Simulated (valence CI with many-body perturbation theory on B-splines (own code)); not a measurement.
Level structure of Hs LXIX

Computed by relativistic CI+MBPT: four valence electrons over a frozen Dirac-Fock core [Kr], a basis of 7 s, 7 p, 8 d, 6 f, 4 g, 1 h functions for each j, with the one-electron correlation potential Σ1 (screened to all orders), the two-electron term Σ2, the three-electron term Σ3, Breit, model QED; selected single and double excitations, second order for the rest, scaled by the run's own slope (own B-spline code, finite nucleus).

No measured spectrum was set against this ion. As an estimate, large intervals hold to a few tenths of a per cent, small ones and those within an open d or f shell to about a per cent. Excitations out of the core, of the other parity, are not computed and may begin above about 238 eV (a cautious bound); beyond it only levels of the ground parity were kept, without lifetimes.

Levels 1 to 31 of 31, with energies above the lowest level, (4d3/2^4) J=0. "Leading %" is the weight of the configuration and term that name the level; weights of strongly mixed levels are sums over their largest components and can fall short. In the jj column 3d3/2^4 stands for four electrons in 3d with j = 3/2.

| No. | Configuration | Term | J | E (eV) | Leading % | Leading jj | g | Second component |
| --- | --- | --- | --- | --- | --- | --- | --- | --- |
| 1 | 4d4 | 3P | 0 | 0.00 | 62 | 4d3/2^4 (100 %) |  | 22 % 4d4 5D |
| 2 | 4d4 | 5D | 1 | 125.88 | 51 | 4d3/2^3 4d5/2 (100 %) | 1.490 | 48 % 4d4 3P |
| 3 | 4d4 | 1G | 4 | 134.21 | 27 | 4d3/2^3 4d5/2 (100 %) | 1.044 | 27 % 4d4 3F |
| 4 | 4d4 | 1D | 2 | 136.92 | 22 | 4d3/2^3 4d5/2 (99 %) | 1.161 | 21 % 4d4 5D |
| 5 | 4d4 | 3F | 3 | 138.75 | 32 | 4d3/2^3 4d5/2 (99 %) | 1.082 | 20 % 4d4 3G |
| 6 | 4d4 | 5D | 2 | 257.08 | 62 | 4d3/2^2 4d5/2^2 (99 %) | 1.357 | 15 % 4d4 3P |
| 7 | 4d4 | 5D | 0 | 257.72 | 68 | 4d3/2^2 4d5/2^2 (100 %) |  | 25 % 4d4 1S |
| 8 | 4d4 | 3H | 4 | 260.05 | 41 | 4d3/2^2 4d5/2^2 (100 %) | 1.125 | 30 % 4d4 5D |
| 9 | 4d4 | 5D | 3 | 261.12 | 46 | 4d3/2^2 4d5/2^2 (99 %) | 1.195 | 25 % 4d4 3G |
| 10 | 4d4 | 3H | 5 | 263.57 | 65 | 4d3/2^2 4d5/2^2 (100 %) | 1.080 | 35 % 4d4 3G |
| 11 | 4d4 | 1I | 6 | 265.90 | 58 | 4d3/2^2 4d5/2^2 (100 %) | 1.059 | 42 % 4d4 3H |
| 12 | 4d4 | 3D | 1 | 267.36 | 48 | 4d3/2^2 4d5/2^2 (99 %) | 1.010 | 36 % 4d4 3P |
| 13 | 4d4 | 3F | 3 | 268.54 | 45 | 4d3/2^2 4d5/2^2 (100 %) | 1.029 | 26 % 4d4 3G |
| 14 | 4d4 | 3G | 4 | 269.80 | 49 | 4d3/2^2 4d5/2^2 (100 %) | 1.030 | 42 % 4d4 1G |
| 15 | 4d4 | 3F | 2 | 270.83 | 35 | 4d3/2^2 4d5/2^2 (100 %) | 1.058 | 29 % 4d4 3P |
| 16 | 4d4 | 3F | 2 | 279.13 | 56 | 4d3/2^2 4d5/2^2 (100 %) | 0.946 | 26 % 4d4 3P |
| 17 | 4d4 | 3F | 4 | 282.46 | 64 | 4d3/2^2 4d5/2^2 (100 %) | 1.162 | 32 % 4d4 1G |
| 18 | 4d4 | 1D | 2 | 291.66 | 56 | 4d3/2^2 4d5/2^2 (99 %) | 1.068 | 21 % 4d4 3P |
| 19 | 4d4 | 1S | 0 | 303.66 | 63 | 4d3/2^2 4d5/2^2 (99 %) |  | 37 % 4d4 3P |
| 20 | 4d4 | 5D | 4 | 391.81 | 45 | 4d3/2 4d5/2^3 (100 %) | 1.183 | 23 % 4d4 3H |
| 21 | 4d4 | 5D | 3 | 392.33 | 40 | 4d3/2 4d5/2^3 (100 %) | 1.244 | 37 % 4d4 3F |
| 22 | 4d4 | 3D | 1 | 395.74 | 39 | 4d3/2 4d5/2^3 (100 %) | 1.095 | 31 % 4d4 3P |
| 23 | 4d4 | 3G | 5 | 397.28 | 65 | 4d3/2 4d5/2^3 (100 %) | 1.130 | 35 % 4d4 3H |
| 24 | 4d4 | 3H | 6 | 397.74 | 58 | 4d3/2 4d5/2^3 (100 %) | 1.084 | 42 % 4d4 1I |
| 25 | 4d4 | 3F | 2 | 402.33 | 45 | 4d3/2 4d5/2^3 (99 %) | 1.042 | 34 % 4d4 3P |
| 26 | 4d4 | 3D | 3 | 403.63 | 37 | 4d3/2 4d5/2^3 (100 %) | 1.079 | 26 % 4d4 1F |
| 27 | 4d4 | 1S | 0 | 408.18 | 60 | 4d3/2 4d5/2^3 (98 %) |  | 35 % 4d4 3P |
| 28 | 4d4 | 3P | 1 | 413.25 | 84 | 4d3/2 4d5/2^3 (100 %) | 1.362 | 13 % 4d4 3D |
| 29 | 4d4 | 3F | 3 | 413.59 | 61 | 4d3/2 4d5/2^3 (100 %) | 1.052 | 34 % 4d4 1F |
| 30 | 4d4 | 1G | 4 | 413.78 | 58 | 4d3/2 4d5/2^3 (99 %) | 1.049 | 25 % 4d4 3F |
| 31 | 4d4 | 1D | 2 | 415.55 | 47 | 4d3/2 4d5/2^3 (99 %) | 1.114 | 27 % 4d4 3P |

The ionisation energy to 4d3 2D_3/2 of the next ion comes out as 5024.5 eV (NIST: 5020 ± 50 eV (theoretical)). All 31 levels together are meant to be complete up to 238.45 eV.

Run time: the run behind this took 41 s on one thread of Intel Xeon at 2.3 GHz. The host was shared with other jobs, which can slow a run.
